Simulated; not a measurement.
All-electron atom: the bohrium ion Bh2+ in [Rn] 5f14 6d4 7s1.

Calculated with a radial shooting solver on a logarithmic mesh with Libxc functionals: Dirac Kohn-Sham, BLYP, spin-unpolarised, spherical densities, finite nucleus; open shells fill j = l - 1/2 first; Fermi nuclear charge, rms radius 5.97 fm (estimated from 0.836 A^(1/3) + 0.57 fm).

Energy parts (hartree):
| part | energy |
|---|---|
| total | -41793.4626 |
| kinetic | 56866.2804 |
| electron-nucleus | -113092.7255 |
| Hartree | 15074.8007 |
| exchange-correlation | -641.8183 |

Orbitals (lengths in bohr, moments of r in powers of bohr; <r^-3> diverges for s and p1/2):
orbital  occ.  eigenvalue (hartree)      <r>  <r^-3>       <r^4>
1s1/2       2             -6220.796  0.01070       -   8.337e-08
2s1/2       2             -1236.740  0.04394       -  0.00001033
2p1/2       2             -1202.239  0.03454       -   5.526e-06
2p3/2       4             -893.8305  0.04705   62100  0.00001445
3s1/2       2             -327.2394   0.1157       -   0.0003693
3p1/2       2             -310.6385   0.1074       -   0.0003014
3p3/2       4             -236.8629   0.1297   16500   0.0006032
3d3/2       4             -210.8079   0.1108    2980   0.0003668
3d5/2       6             -197.4904   0.1171    2063   0.0004400
4s1/2       2             -91.21205   0.2487       -    0.007022
4p1/2       2             -83.23267   0.2446       -    0.006841
4p3/2       4             -62.61084   0.2860    4726     0.01250
4d3/2       4             -50.12256   0.2780   827.4     0.01208
4d5/2       6             -46.63591   0.2894   553.5     0.01404
4f5/2       6             -30.19920   0.2696   148.0     0.01204
4f7/2       8             -29.19414   0.2749   135.3     0.01291
5s1/2       2             -22.82464   0.4972       -      0.1066
5p1/2       2             -19.36372   0.5078       -      0.1189
5p3/2       4             -13.68949   0.5919    1291      0.2191
5d3/2       4              -8.63841   0.6345   199.8      0.3089
5d5/2       6              -7.81667   0.6613   130.6      0.3653
6s1/2       2              -4.19691    1.056       -       2.198
6p1/2       2              -3.05447    1.146       -       3.172
6p3/2       4              -2.03555    1.397   214.3       7.121
5f5/2       6              -2.03329   0.8216   23.07       1.146
5f7/2       8              -1.88312   0.8438   20.55       1.293
7s1/2       1              -0.82409    2.608       -       83.64
6d3/2       4              -0.81242    1.929   18.04       30.62
6d5/2       0              -0.74135    2.054   11.01       39.45
7p1/2       0              -0.58947    3.075       -       165.2
7p3/2       0              -0.47190    3.675   26.14       328.3

The highest occupied level is 6d3/2 at -22.107 eV. The electron density at the nucleus is 2.245e+07 e/bohr^3.

The calculation behind this took 0.25 s (wall time) on one thread (processor not recorded).
